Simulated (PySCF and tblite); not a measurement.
Results of a calculation; reference values are marked as such.
## Rotation: stationary points, barriers and rates

System: C5H4O2, numbered as in [O:1]=[CH:2][c:3]1[cH:4][cH:5][cH:6][o:7]1.

Motion: rotation about the C3–C2 bond (torsion C4–C3–C2–O1 from 0° to 180°, rising). Geometries: B3LYP-D3(BJ)/def2-SVP; energies: BP86/pcSseg-1 + D3(BJ), IEF-PCM chloroform; zero-point and thermal terms from GFN2-xTB harmonic modes (soft modes blended into free rotors). Rates follow Eyring's equation with the number of equivalent paths and no tunnelling. Shieldings: GIAO at the same DFT level; methyl-like tops are averaged, other torsions stay as in the two minima; line shapes leave out couplings. (PySCF 2.14 with density fitting, tblite 0.8.)

```tsv
point	symmetry	E(GFN2) kcal/mol	E(DFT) kcal/mol	ZPE change kcal/mol	lowest mode cm⁻¹	dipole D
start	Cs	0.0	0.0	0.00	147	4.46
saddle	C1	10.2	14.1	-0.43	200i	3.17
end	Cs	1.7	0.5	0.02	122	5.09
```

| Property | Result |
| --- | --- |
| Electronic barrier | 14.1 kcal/mol |
| Barrier with zero-point energy | 13.7 kcal/mol |
| ΔH‡ (298 K) | 13.4 kcal/mol |
| ΔS‡ (298 K, symmetry apart) | -1.9 cal/(mol K) |
| Paths | 2 equivalent paths |
| End point | a different minimum |
| Mean lifetime of the start against this motion at 298 K | 1.4 ms |
| Cost | Launched as `OMP_NUM_THREADS=1 python ens_run.py task.json out` |

```json
{"T/K": "200", "ΔG‡ kcal/mol": "13.8", "k s⁻¹": "0.0069", "ΔG kcal/mol": "0.5", "k back s⁻¹": "0.025"}
{"T/K": "250", "ΔG‡ kcal/mol": "13.9", "k s⁻¹": "7.7", "ΔG kcal/mol": "0.5", "k back s⁻¹": "22"}
{"T/K": "298", "ΔG‡ kcal/mol": "14.0", "k s⁻¹": "728", "ΔG kcal/mol": "0.5", "k back s⁻¹": "1720"}
{"T/K": "350", "ΔG‡ kcal/mol": "14.1", "k s⁻¹": "2.4×10⁴", "ΔG kcal/mol": "0.5", "k back s⁻¹": "5.1×10⁴"}
{"T/K": "400", "ΔG‡ kcal/mol": "14.2", "k s⁻¹": "3×10⁵", "ΔG kcal/mol": "0.5", "k back s⁻¹": "5.8×10⁵"}
```

ΔG and ΔG‡ leave out symmetry numbers and mirror images; rates count paths: 2 out, 2 back.

Sites that the motion interchanges:

| nucleus | site | ppm | scale |
| --- | --- | --- | --- |
| ¹³C | C4 (start) | 59.1 | shielding σ |
| ¹³C | C4 (end) | 50.4 | shielding σ |
| ¹³C | C2 (start) | -0.1 | shielding σ |
| ¹³C | C2 (end) | 2.5 | shielding σ |
| ¹³C | C3 (start) | 21.2 | shielding σ |
| ¹³C | C3 (end) | 23.1 | shielding σ |
| ¹H | H on C4 (start) | 23.68 | shielding σ |
| ¹H | H on C4 (end) | 23.96 | shielding σ |

| nucleus | sites | ¹H MHz | spread Hz | coalescence K | k there s⁻¹ |
| --- | --- | --- | --- | --- | --- |
| ¹³C | C4 (start) / C4 (end) | 200 | 437 | 290 | 366 |
| ¹³C | C4 (start) / C4 (end) | 270 | 590 | 293 | 497 |
| ¹³C | C4 (start) / C4 (end) | 900 | 1967 | 310 | 1730 |
| ¹³C | C2 (start) / C2 (end) | 200 | 135 | 276 | 108 |
| ¹³C | C2 (start) / C2 (end) | 270 | 182 | 279 | 147 |
| ¹³C | C2 (start) / C2 (end) | 900 | 607 | 294 | 513 |
| ¹³C | C3 (start) / C3 (end) | 200 | 95 | 272 | 75 |
| ¹³C | C3 (start) / C3 (end) | 270 | 128 | 275 | 102 |
| ¹³C | C3 (start) / C3 (end) | 900 | 426 | 289 | 357 |
| ¹H | H on C4 (start) / H on C4 (end) | 200 | 57 | 266 | 44 |
| ¹H | H on C4 (start) / H on C4 (end) | 270 | 77 | 270 | 60 |
| ¹H | H on C4 (start) / H on C4 (end) | 900 | 258 | 283 | 211 |
